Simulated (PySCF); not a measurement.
A PySCF script (with the pyscf-properties extension) for the NMR shieldings of `C1=CC=C(B(F)F)C=C1N`, C₆H₆BF₂N, on a GFN2-xTB geometry:

```python
import basis_set_exchange as bse
import numpy as np
from pyscf import gto, dft
from pyscf.prop import nmr

atoms = """
N     2.505705   -0.787670    0.154817
C     1.278005   -0.168533    0.106702
C     1.182278    1.225740    0.107886
C    -0.047344    1.844009   -0.012382
C    -1.201880    1.093968   -0.137254
C    -1.138749   -0.304850   -0.138972
B    -2.423502   -1.160276   -0.274802
F    -2.415838   -2.483912   -0.259287
F    -3.632237   -0.642385   -0.413825
C     0.109197   -0.917557   -0.013073
H     3.276861   -0.247312    0.509717
H     2.513744   -1.762497    0.404577
H     2.081902    1.817115    0.203528
H    -0.102814    2.922648   -0.004928
H    -2.161699    1.576901   -0.232667
H     0.168772   -1.996443   -0.011450
"""
names = dict.fromkeys(["N", "C", "B", "F", "H"], "pcSseg-1")
basis = {el: gto.basis.parse(bse.get_basis(n, elements=[el], fmt="nwchem")) for el, n in names.items()}
mol = gto.M(atom=atoms, basis=basis, charge=0, verbose=0)
mf = dft.RKS(mol, xc="PBE0")
mf.grids.level = 2
mf.grids.alignment = dft.numint.BLKSIZE   # the property module wants whole blocks of grid points
mf.conv_tol = 1e-9
mf.kernel()

calc = nmr.RKS(mf)   # GIAO
C = mf.mo_coeff
Co = C[:, mf.mo_occ > 0]
resp = mf.gen_response(singlet=True, hermi=2)
def vind(x):   # induced exchange potential for any number of trial vectors
    d = np.einsum("pi,xij,qj->xpq", C, 2 * x.reshape(-1, C.shape[1], Co.shape[1]), Co, optimize=True)
    return np.einsum("xpq,pi,qj->xij", resp(d - d.transpose(0, 2, 1)), C, Co, optimize=True).ravel()
mo1, _ = nmr.rhf.solve_mo1(calc, with_cphf=vind)
sigma = calc.kernel(mo1)
for i, s in enumerate(sigma):   # ppm
    w = np.linalg.eigvalsh((s + s.T) / 2)
    print("%2d %-2s iso %8.1f  s11 %8.1f  s22 %8.1f  s33 %8.1f" % (i, mol.atom_pure_symbol(i), w.mean(), *w))
```

Task: What are the results?

Result: 
```
 0 N  iso    191.4  s11    158.8  s22    160.8  s33    254.8
 1 C  iso     35.4  s11    -55.6  s22      7.4  s33    154.4
 2 C  iso     64.4  s11    -24.8  s22     53.2  s33    164.6
 3 C  iso     52.3  s11    -58.5  s22     39.0  s33    176.3
 4 C  iso     55.7  s11    -53.3  s22     40.8  s33    179.6
 5 C  iso     56.3  s11    -39.9  s22     21.0  s33    187.8
 6 B  iso     75.8  s11     63.5  s22     77.4  s33     86.3
 7 F  iso    265.1  s11    102.4  s22    309.0  s33    383.8
 8 F  iso    263.9  s11    100.4  s22    307.7  s33    383.6
 9 C  iso     61.5  s11    -31.0  s22     50.7  s33    164.8
10 H  iso     28.2  s11     21.3  s22     27.1  s33     36.4
11 H  iso     28.2  s11     21.1  s22     27.3  s33     36.0
12 H  iso     24.8  s11     21.1  s22     24.6  s33     28.6
13 H  iso     24.2  s11     20.9  s22     24.7  s33     26.9
14 H  iso     24.2  s11     20.5  s22     24.1  s33     28.2
15 H  iso     24.4  s11     20.0  s22     23.2  s33     30.0
```

These numbers come from an equivalent density-fitted implementation of the same equations, which agrees with the script to about 0.01 ppm for H and up to a few tenths of a ppm for heavy atoms, so last digits may differ.

Size and cost of the density-fitted run: 200 basis functions, 32 s wall time on 1 thread of an Arm Neoverse V2, shared host; peak memory 0.89 GiB.
